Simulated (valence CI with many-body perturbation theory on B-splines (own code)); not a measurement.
# At2+: magnetic and hyperfine properties of the levels

Calculated by valence CI with perturbative core correlation (CI+MBPT): five valence electrons over a frozen Dirac-Fock core [Xe] 4f14 5d10, a basis of 9 s, 9 p, 8 d, 6 f, 3 g, 1 h functions for each j, with the one-electron correlation potential Σ1 (screened to all orders), the two-electron term Σ2, the three-electron term Σ3, Breit, model QED; selected single and double excitations, second order for the rest, scaled by the run's own slope (own B-spline code, finite nucleus).

No measured spectrum was set against this ion. As an estimate, levels hold to about 250 cm⁻¹ or 0.2 % of their energy and the worst to 1 %, as in measured heavy ions of charge 2 to 7. Core correlation moves these levels by up to 10000 cm⁻¹, and in measured spectra 5 to 20 % of such shifts remained as error; rates that hang on mixing are uncertain with them. Among the levels kept, up to 1000 cm⁻¹ of a level comes from second order outside the variational space, and about a tenth of that is noise between levels of different J, which matters for small intervals.

A/g_I is the dipole constant over the nuclear g factor μ/I (μ in nuclear magnetons, uniformly magnetised nucleus), B/Q the quadrupole constant per barn. Both hold the static response of the core; the bare values leave it out. Large factors of s and p1/2 electrons are usually good to 5 to 10 %; those of open d and f shells near neutrality can be off by tens of per cent, and small factors of p3/2, d and f electrons come from cancelling terms and can be off by a factor of two or in sign, in half-filled shells by more. B is blank for J = 1/2, where it vanishes, and for nearly pure S terms. Energies count from the lowest level.

Levels are named by their leading jj configuration (3d3/2^4 stands for four electrons in 3d with j = 3/2), which in mixed levels can hold well under half, so a name can repeat and another be missing. Letters in brackets count levels of one name in rising energy.

```tsv
Level	E (cm⁻¹)	g	A/g_I (MHz)	A/g_I bare	B/Q (MHz/b)	B/Q bare
(6s^2 6p1/2^2 6p3/2) J=3/2	0.0	1.522	460	71.3	2220	1850
(6s^2 6p1/2 6p3/2^2) J=3/2	23244	1.345	-2610	-2540	1930	1660
(6s^2 6p1/2 6p3/2^2) J=5/2	29190	1.200	5270	4740	-67.8	-49.2
(6s^2 6p1/2 6p3/2^2) J=1/2	38119	0.666	22100	20500		
(6s^2 6p3/2^3) J=3/2	62058	1.269	1260	1040	-4270	-3630
(6s^2 6p1/2^2 7s) J=1/2	93712	2.082	19300	17900		
(6s^2 6p1/2^2 6d3/2) J=3/2	96677	0.793	-28.8	-60.0	-356	-428
(6s^2 6p1/2^2 6d5/2) J=5/2	100203	1.316	4120	3690	-779	-804
(6s 6p1/2^2 6p3/2^2) J=5/2	110324	1.374	11400	10400	3300	2830
(6s^2 6p1/2^2 7p1/2) J=1/2	116429	0.673	4360	4040		
(6s^2 6p1/2 6p3/2 6d3/2) J=3/2 [a]	117184	1.109	-4580	-4390	-867	-770
(6s^2 6p1/2 6p3/2 7s) J=3/2 [a]	118576	1.680	3300	2900	2390	2020
(6s^2 6p1/2 6p3/2 7s) J=1/2	119297	1.388	-2990	-3260		
(6s 6p1/2^2 6p3/2^2) J=1/2	120594	2.164	38200	34800		
(6s^2 6p1/2 6p3/2 6d3/2) J=5/2 [a]	122077	0.959	3960	3580	-1260	-1140
(6s^2 6p1/2 6p3/2 7s) J=3/2 [b]	123109	1.092	4960	4390	-745	-648
(6s^2 6p1/2 6p3/2 7s) J=5/2	123495	1.377	9300	8480	1450	1180
(6s^2 6p1/2 6p3/2 6d3/2) J=1/2 [a]	123564	0.287	12400	11600		
(6s^2 6p1/2 6p3/2 6d5/2) J=7/2 [a]	123577	1.276	-1330	-1320	2370	1820
(6s^2 6p1/2^2 7p3/2) J=3/2	123991	1.338	459	373	430	362
(6s^2 6p1/2 6p3/2 6d5/2) J=3/2 [a]	124774	1.237	106	13.4	-1600	-1370
(6s^2 6p1/2 6p3/2 7s) J=3/2 [c]	125669	1.200	6020	5410	-320	-258
(6s^2 6p1/2 6p3/2 6d3/2) J=7/2	126270	1.167	2890	2560	1620	1280
(6s^2 6p1/2 6p3/2 6d5/2) J=5/2 [a]	127527	1.186	5390	4940	-3090	-2660
(6s^2 6p1/2 6p3/2 6d5/2) J=9/2	128595	1.229	2710	2410	887	527
(6s^2 6p1/2 6p3/2 6d3/2) J=5/2 [b]	133831	1.324	3100	2680	2090	1780
(6s^2 6p1/2 6p3/2 6d5/2) J=7/2 [b]	137544	1.062	3530	3220	1800	1430
(6s^2 6p1/2 6p3/2 6d5/2) J=1/2	137607	0.928	2850	2550		
(6s^2 6p1/2 6p3/2 6d5/2) J=3/2 [b]	138296	1.095	2240	2070	8.87	-15.7
(6s^2 6p1/2 6p3/2 6d5/2) J=5/2 [b]	138429	1.171	473	352	1350	1110
(5f5/2 6s^2 6p1/2^2) J=5/2	139483	0.837	72.8	119	-630	-650
(6s^2 6p1/2 6p3/2 6d3/2) J=3/2 [b]	139930	1.327	3540	3060	-924	-786
(5f7/2 6s^2 6p1/2^2) J=7/2	140858	1.148	-1.37	12.3	-922	-921
(6s^2 6p1/2 6p3/2 7p1/2) J=1/2	141724	1.542	-7250	-7020		
(6s^2 6p1/2 6p3/2 6d3/2) J=1/2 [b]	142232	2.071	16300	14700		
(6s^2 6p1/2 6p3/2 7p1/2) J=3/2 [a]	143200	1.171	1170	934	718	599
(6s 6p1/2 6p3/2^3) J=3/2 [a]	146112	0.993	-1720	-1630	-2350	-1990
(6s^2 6p1/2 6p3/2 7p1/2) J=5/2	147071	1.142	5970	5370	1600	1310
(6s^2 6p1/2^2 8s) J=1/2	148065	2.014	6450	5970		
(6s^2 6p1/2 6p3/2 7p1/2) J=3/2 [b]	148926	1.362	3270	2840	446	367
```

The calculation behind this took 15 min on one thread of Intel Xeon at 2.3 GHz. The host was shared with other jobs.
